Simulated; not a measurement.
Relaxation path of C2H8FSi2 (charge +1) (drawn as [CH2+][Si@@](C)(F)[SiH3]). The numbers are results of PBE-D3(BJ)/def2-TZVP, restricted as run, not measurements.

SMILES: [CH2+][Si@@](C)(F)[SiH3]
```xyz
13

F     -0.1439     0.5699    -2.1485
C     -0.9134     1.6747     0.4014
C     -1.2106    -1.2817    -0.1824
Si     1.8977    -0.1043     0.2425
Si    -0.1803     0.2428    -0.4948
H     -1.2409     2.5492    -0.1494
H     -1.0160     1.6424     1.4803
H     -0.7663    -2.1442    -0.7203
H     -1.2327    -1.4962     0.9058
H     -2.2441    -1.1106    -0.5471
H      2.7097     1.0966    -0.0027
H      2.4817    -1.2506    -0.4694
H      1.8592    -0.3879     1.6847
```
Charge +1, spin multiplicity 1.

Energy above the end point at the optimiser's evaluations (trial steps that it rejected included):

```
evaluation | kcal/mol
        1 | ############################## 66.00
        3 | ######################## 52.13
        5 | ################## 40.43
        6 | ############### 32.06
        8 | #### 9.75
       10 | ## 3.68
       12 |  0.37
       14 |  0.02
       16 |  0.00
       17 |  0.00
       19 |  0.00
       21 |  0.00
```

Distances along the way (Å):

| evaluation | C2–Si4 | Si5–H12 |
|---|---|---|
| 1 | 3.33 | 3.05 |
| 5 | 2.88 | 2.80 |
| 9 | 1.84 | 2.32 |
| 13 | 1.89 | 1.80 |
| 17 | 1.89 | 1.79 |
| 21 | 1.89 | 1.78 |

Outcome: it rearranges (formed C2–Si4, Si5–H12); minimum (C1).
